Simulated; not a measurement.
Born–Oppenheimer molecular dynamics of Cl2H2OSn (6 atoms, charge 0, multiplicity 1). It starts from a relaxed structure.

Theory: RKS PBE0-D4/def2-SVP.

- ensemble: NVE (velocity Verlet)
- time step: 0.5 fs
- steps asked: 100
- starting velocities drawn for: 300 K
- masses: H 3.016 u
- seed: 576868

Frames 1 fs apart, positions in Å, forces in eV/Å.

Velocities at 30 fs (Å/ps):

```
Sn 1.03 0.15 1.07
O -0.25 -0.20 -1.59
H -9.04 8.91 10.58
Cl -1.23 0.55 -1.23
H -0.37 4.06 -5.02
Cl -1.31 -2.06 -2.11
```

```xyz
6
Properties=species:S:1:pos:R:3:forces:R:3 time_fs=30 energy_less_start_eV=0.065 T=175
Sn -0.162 0.053 -0.036 0.78 0.95 -0.32
O -0.520 0.307 1.865 -0.04 -0.01 0.21
H -0.355 -0.446 2.440 0.07 -0.13 0.04
Cl 2.164 -0.166 -0.495 -0.56 -0.01 0.22
H -0.767 1.470 -0.767 0.07 -0.10 0.01
Cl -1.164 -1.817 -0.892 -0.32 -0.70 -0.17
6
Properties=species:S:1:pos:R:3:forces:R:3 time_fs=31 energy_less_start_eV=0.064 T=176
Sn -0.161 0.053 -0.035 0.71 0.94 -0.40
O -0.520 0.307 1.863 -0.06 0.06 0.23
H -0.364 -0.438 2.450 0.08 -0.18 0.04
Cl 2.163 -0.166 -0.496 -0.54 -0.01 0.22
H -0.767 1.474 -0.772 0.09 -0.17 0.06
Cl -1.165 -1.819 -0.894 -0.29 -0.64 -0.14
6
Properties=species:S:1:pos:R:3:forces:R:3 time_fs=32 energy_less_start_eV=0.064 T=175
Sn -0.160 0.054 -0.034 0.64 0.92 -0.48
O -0.520 0.307 1.862 -0.08 0.10 0.27
H -0.373 -0.430 2.461 0.09 -0.20 0.02
Cl 2.161 -0.165 -0.497 -0.51 -0.01 0.21
H -0.767 1.478 -0.777 0.12 -0.24 0.10
Cl -1.167 -1.821 -0.897 -0.26 -0.57 -0.12
6
Properties=species:S:1:pos:R:3:forces:R:3 time_fs=33 energy_less_start_eV=0.065 T=174
Sn -0.158 0.054 -0.033 0.57 0.88 -0.56
O -0.520 0.307 1.861 -0.09 0.11 0.34
H -0.381 -0.422 2.472 0.09 -0.18 -0.04
Cl 2.160 -0.165 -0.498 -0.48 -0.01 0.21
H -0.767 1.480 -0.781 0.14 -0.28 0.13
Cl -1.168 -1.824 -0.899 -0.23 -0.51 -0.09
6
Properties=species:S:1:pos:R:3:forces:R:3 time_fs=34 energy_less_start_eV=0.066 T=172
Sn -0.157 0.054 -0.032 0.49 0.83 -0.62
O -0.521 0.307 1.859 -0.09 0.09 0.41
H -0.389 -0.415 2.483 0.09 -0.14 -0.11
Cl 2.158 -0.164 -0.499 -0.45 -0.02 0.21
H -0.766 1.482 -0.785 0.15 -0.32 0.16
Cl -1.170 -1.827 -0.901 -0.19 -0.44 -0.06
6
Properties=species:S:1:pos:R:3:forces:R:3 time_fs=35 energy_less_start_eV=0.068 T=169
Sn -0.156 0.055 -0.031 0.42 0.77 -0.67
O -0.521 0.307 1.859 -0.10 0.06 0.49
H -0.397 -0.409 2.493 0.09 -0.09 -0.19
Cl 2.156 -0.164 -0.500 -0.42 -0.02 0.21
H -0.764 1.482 -0.789 0.16 -0.34 0.18
Cl -1.171 -1.829 -0.903 -0.16 -0.38 -0.03
6
Properties=species:S:1:pos:R:3:forces:R:3 time_fs=36 energy_less_start_eV=0.069 T=166
Sn -0.154 0.055 -0.030 0.35 0.70 -0.70
O -0.522 0.307 1.858 -0.10 0.03 0.56
H -0.405 -0.403 2.503 0.09 -0.05 -0.26
Cl 2.154 -0.163 -0.501 -0.38 -0.02 0.20
H -0.763 1.482 -0.792 0.16 -0.35 0.19
Cl -1.173 -1.832 -0.906 -0.12 -0.31 0.00
6
Properties=species:S:1:pos:R:3:forces:R:3 time_fs=37 energy_less_start_eV=0.070 T=164
Sn -0.153 0.056 -0.029 0.29 0.61 -0.72
O -0.522 0.307 1.858 -0.10 0.01 0.61
H -0.412 -0.397 2.512 0.09 -0.02 -0.32
Cl 2.152 -0.163 -0.502 -0.34 -0.03 0.20
H -0.760 1.480 -0.794 0.15 -0.34 0.19
Cl -1.175 -1.835 -0.908 -0.09 -0.24 0.04
6
Properties=species:S:1:pos:R:3:forces:R:3 time_fs=38 energy_less_start_eV=0.071 T=162
Sn -0.152 0.057 -0.028 0.22 0.51 -0.72
O -0.523 0.307 1.858 -0.10 0.02 0.62
H -0.419 -0.391 2.520 0.09 -0.02 -0.35
Cl 2.150 -0.162 -0.503 -0.30 -0.03 0.19
H -0.757 1.478 -0.796 0.14 -0.31 0.19
Cl -1.176 -1.838 -0.910 -0.05 -0.17 0.07
6
Properties=species:S:1:pos:R:3:forces:R:3 time_fs=39 energy_less_start_eV=0.072 T=161
Sn -0.150 0.057 -0.028 0.16 0.41 -0.70
O -0.524 0.307 1.859 -0.11 0.06 0.59
H -0.425 -0.385 2.526 0.10 -0.05 -0.35
Cl 2.148 -0.162 -0.504 -0.26 -0.04 0.19
H -0.754 1.474 -0.797 0.12 -0.27 0.17
Cl -1.178 -1.841 -0.912 -0.01 -0.11 0.10
6
Properties=species:S:1:pos:R:3:forces:R:3 time_fs=40 energy_less_start_eV=0.073 T=160
Sn -0.149 0.058 -0.027 0.10 0.29 -0.67
O -0.525 0.307 1.860 -0.12 0.12 0.53
H -0.431 -0.379 2.532 0.12 -0.10 -0.32
Cl 2.145 -0.161 -0.504 -0.22 -0.04 0.18
H -0.750 1.470 -0.798 0.10 -0.22 0.15
Cl -1.180 -1.844 -0.914 0.02 -0.04 0.13
6
Properties=species:S:1:pos:R:3:forces:R:3 time_fs=41 energy_less_start_eV=0.074 T=158
Sn -0.148 0.059 -0.027 0.04 0.16 -0.62
O -0.525 0.308 1.861 -0.12 0.20 0.43
H -0.437 -0.374 2.537 0.13 -0.17 -0.27
Cl 2.143 -0.161 -0.505 -0.17 -0.05 0.18
H -0.747 1.464 -0.798 0.07 -0.16 0.12
Cl -1.181 -1.847 -0.917 0.06 0.02 0.16
```

Of the whole run (50 fs, mean temperature of the second half 152 K): The conserved energy stayed within 0.0091 meV per atom of its start (net change 0.0082 meV per atom), so the integration is sound. A run of 0.05 ps of so small a system gives no equilibrium averages.

The run took 3.9 min on 2 threads of Arm Neoverse V1 (shared host), peak memory 0.19 GiB.
